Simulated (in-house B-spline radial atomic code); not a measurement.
The outermost shell (largest non-relativistic mean radius) with and without relativity; Dirac values are averaged over j. Computed with a radial B-spline atomic code at the basis-set limit: non-relativistic Hartree-Fock and Dirac-Hartree-Fock, averages of the configuration (point nuclei without relativity, finite nuclei with it).

For ions that NIST doesn't list, the configuration is carried over from the isoelectronic series.

```
 ion           configuration  outermost shell  radius non-relativistic (bohr)  radius Dirac (bohr)  radius change (%)  level non-relativistic (eV)  level Dirac (eV)  spin-orbit splitting (eV)
Ni2+                [Ar] 3d8               3d                         0.94582              0.95012            0.45466                      -38.322           -38.031                    0.27476
Zn2+               [Ar] 3d10               3d                         0.85906              0.86298            0.45624                      -41.740           -41.398                    0.43339
 I2+       [Kr] 4d10 5s2 5p3               5p                          2.2511               2.2259            -1.1199                      -28.759           -28.928                     1.3082
Cs2+       [Kr] 4d10 5s2 5p5               5p                           2.021               1.9971            -1.1785                      -33.530           -33.753                     1.9342
La2+                [Xe] 5d1               5d                          2.5602               2.6225             2.4346                      -18.930           -18.317                    0.16692
Pm2+                [Xe] 4f5               5p                          1.7357               1.6947            -2.3615                      -40.288           -41.338                     3.5231
Sm2+                [Xe] 4f6               5p                           1.706               1.6627            -2.5373                      -41.006           -42.182                     3.7923
Ra2+  [Xe] 4f14 5d10 6s2 6p6               6p                          2.1315               2.0576             -3.469                      -32.964           -33.892                     6.4354
Sg2+       [Rn] 5f14 6d3 7s1               7s                          3.3598               2.7435            -18.341                      -19.252           -24.379                          -
Bh2+       [Rn] 5f14 6d4 7s1               7s                          3.2766               2.6455            -19.261                      -19.782           -25.539                          -
Hs2+       [Rn] 5f14 6d5 7s1               7s                          3.2016               2.5556            -20.175                      -20.279            -26.69                          -
Cn2+       [Rn] 5f14 6d9 7s1               7s                          2.9597               2.2547             -23.82                      -22.023           -31.347                          -
```

Time and hardware: 24 timed runs behind this took 0.05 to 2.2 s of wall time each (median 0.77 s), on one thread (processor not recorded).
